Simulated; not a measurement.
Ideal-gas functions of CH5AlN2 (`N=[CH][AlH][NH2]`) at 600 K and 1 bar, from a frequency run at PBE0-D4/def2-TZVP.

Molar mass 72.05 g/mol, point group Cs (symmetry number 1), electronic degeneracy 1, moments of inertia 21.91, 176.158, 198.067 u Å². Harmonic wavenumbers (cm⁻¹, unscaled): 40, 131, 261, 337, 444, 507, 545, 605, 637, 731, 828, 1171, 1195, 1403, 1571, 1647, 1960, 2941, 3385, 3605, 3695.

Use S(trans) = R[1.5 ln M + 2.5 ln T − 1.1517]; rotational temperatures θ = 24.2544 K / I; S(rot) = R[ln(√π/σ · √(T³/θAθBθC)) + 1.5]; for each mode x = 1.438777 ν̃/T, S = R[x/(eˣ − 1) − ln(1 − e⁻ˣ)] and H = RT x/(eˣ − 1); 1 cm⁻¹ = 0.0119627 kJ/mol; R = 8.31446 J/(mol·K).

Q: By hand: the entropy, in J/(mol·K).

A: Translation 176.7. Rotation: θ = 1.107, 0.1377, 0.1225 K, giving 113.6. Vibration, mode by mode: 27.81, 17.98, 12.35, 10.31, 8.18, 7.18, 6.66, 5.91, 5.56, 4.64, 3.86, 2.02, 1.93, 1.29, 0.94, 0.81, 0.43, 0.06, 0.02, 0.01, 0.01, in all 117.9. Electronic 0.0. Sum 408.2 J/(mol·K).

Q: By hand: H − E and G − E in kJ/mol, counted from the electronic energy.

A: Zero-point energy ½ × 27639 × 0.0119627 = 165.3; thermal vibration 34.8; translation, rotation and pV give 4 RT = 20.0. H − E = 220.1 kJ/mol, and G − E = 220.1 − 600 × 408.2/1000 = -24.8 kJ/mol.

Vibration gives 29 % of the entropy, 45.8 J/(mol·K) of it from the modes under 150 cm⁻¹: soft modes count most, and the harmonic formula is weakest for them. The sum counts one conformer and one mirror image; others add a mixing term.

Wall-clock times of runs on this molecule (9 atoms): PBE0-D4/def2-TZVP relaxation, 17 s; PBE0-D4/def2-TZVP vibrational analysis, 90 s. They ran on 2 threads of Arm Neoverse V2. The hosts were shared, and the program was a development build.
